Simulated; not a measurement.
The gradient vanishes at this geometry of Ge(Me)4 (point group Td).

```xyz
17

C     -0.1951    -1.1201    -1.6166
Ge     0.0000     0.0000     0.0001
C     -0.1357     1.9074    -0.4998
C     -1.4311    -0.4470     1.2878
C      1.7619    -0.3403     0.8286
H     -1.1695    -0.9452    -2.0933
H     -0.1230    -2.1861    -1.3599
H      0.5928    -0.8869    -2.3463
H     -1.1101     2.1179    -0.9620
H      0.6519     2.1764    -1.2173
H     -0.0285     2.5483     0.3864
H     -1.3725    -1.5047     1.5799
H     -1.3411     0.1669     2.1948
H     -2.4204    -0.2656     0.8451
H      1.8577    -1.3971     1.1140
H      2.5725    -0.0973     0.1277
H      1.8902     0.2738     1.7308
```
Charge 0, spin multiplicity 1.

### Question
Is this stationary point a minimum or a saddle point for PBE/def2-TZVP, restricted as run? Give the evidence from the Hessian.

### Answer
Minimum. Modes (cm⁻¹): 113, 126, 126, 127, 160, 160, 178, 178, 178, 537, 580, 580, 580, 681, 681, 682, 809, 809, 810, 810, 810, 1211, 1211, 1211, 1226, 1407, 1407, 1407, 1410, 1410, 1423, 1423, 1423, 2976, 2976, 2976, 2978, 3061, 3061, 3061, 3061, 3061, 3062, 3062, 3062.
